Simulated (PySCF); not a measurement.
## Rn: excitation energy

Rn [Rn] (1S) → Rn [Xe] 4f14 5d10 6s2 6p5 7s1 (3P), as a difference of total energies. Calculation: PySCF 2.14, in aug-cc-pwCVTZ-DK3 with one added diffuse shell each of s, d, f type (12s10p9d6f1g, 138 functions); the spin-free X2C one-electron Hamiltonian (Gaussian nucleus). Correlated levels: valence: [Xe] 4f14 5d10 frozen; valence and next inner shell: [Kr] 4d10 4f14 frozen. The calculations carry no spin-orbit coupling.

| method | excitation energy (eV) |
| --- | --- |
| UHF | 7.235 |
| LDA | 7.737 |
| PBE | 7.551 |
| PBE0 | 7.696 |
| r2SCAN | 7.818 |
| MP2 (valence) | 7.657 |
| SCS-MP2 (valence) | 7.696 |
| MP2 (valence and next inner shell) | 7.767 |
| SCS-MP2 (valence and next inner shell) | 7.756 |

Task: How much does correlation contribute at MP2 (valence and next inner shell)?

Result: 7.767 − (7.235) = 0.532 eV, measured against UHF.

A first-order spin-orbit estimate (lowest level to lowest level, LS coupling) adds -1.091 eV.

The promoted electron is Rydberg-like, and one or two diffuse shells describe it only roughly, which tends to raise the upper state.
